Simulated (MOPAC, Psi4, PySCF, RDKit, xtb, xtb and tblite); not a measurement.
Two geometries of C3H6O2Si, SMILES C=C[SiH2]C(=O)O, relaxed at GFN2-xTB with one dihedral held; other torsions can differ between them too.

Structure A

```
12

C      1.7629     0.6666     0.9055
C      1.4968    -0.5112     0.3567
Si    -0.1320    -0.9823    -0.4554
C     -1.4487     0.3685    -0.0964
O     -1.2630     1.5471     0.0796
O     -2.6815    -0.1559    -0.0809
H      2.7192     0.8932     1.3532
H      1.0303     1.4565     0.9260
H      2.2723    -1.2697     0.3587
H     -0.6738    -2.2342     0.0784
H      0.0025    -1.0548    -1.9158
H     -3.3524     0.5310     0.0825
```

Structure B

```
12

C     -2.6851    -0.3801    -0.2467
C     -1.4750    -0.3395     0.2916
Si     0.0982    -0.9236    -0.5551
C      1.4477     0.4160    -0.2684
O      2.5793     0.3556    -0.6794
O      1.0190     1.4548     0.4614
H     -3.5650    -0.0360     0.2754
H     -2.8511    -0.7620    -1.2409
H     -1.3773     0.0597     1.2952
H      0.6118    -2.1586     0.0481
H     -0.0593    -1.0832    -2.0019
H      1.7289     2.1089     0.5883
```

### Question
Which is lower in energy at the level DF-MP2 (frozen core)/cc-pVTZ // GFN2-xTB in Psi4 1.11, and by how much?

### Answer
A is lower, by 0.55 kcal/mol (dihedral C2–Si3–C4–O5: 30° in A, 180° in B).

E(B) − E(A) in kcal/mol at the other levels, on the same two geometries: GFN2-xTB (xtb and tblite) 0.59; MMFF94 // GFN2-xTB (RDKit) -2.86; PBE/def2-TZVP // GFN2-xTB (Psi4) 0.33; PBE-D3(BJ)/def2-TZVP // GFN2-xTB (Psi4) 0.51; M06-2X/def2-TZVP // GFN2-xTB (Psi4) 0.53; HF/cc-pVTZ // GFN2-xTB (Psi4) 0.20; UFF // GFN2-xTB (RDKit) -2.63; AM1, restricted, heats of formation // GFN2-xTB (MOPAC) 1.29; PM6, restricted, heats of formation // GFN2-xTB (MOPAC) 0.87; GFN1-xTB // GFN2-xTB (xtb) 1.32; restricted B3LYP/6-31G*, spherical d, density fitting // GFN2-xTB (PySCF) 0.77; restricted BP86/6-31G*, spherical d, density fitting // GFN2-xTB (PySCF) 0.71; restricted Hartree-Fock/6-31G*, spherical d, density fitting // GFN2-xTB (PySCF) 0.43; restricted MP2 (frozen core)/6-31G*, spherical d // GFN2-xTB (PySCF) 0.70.
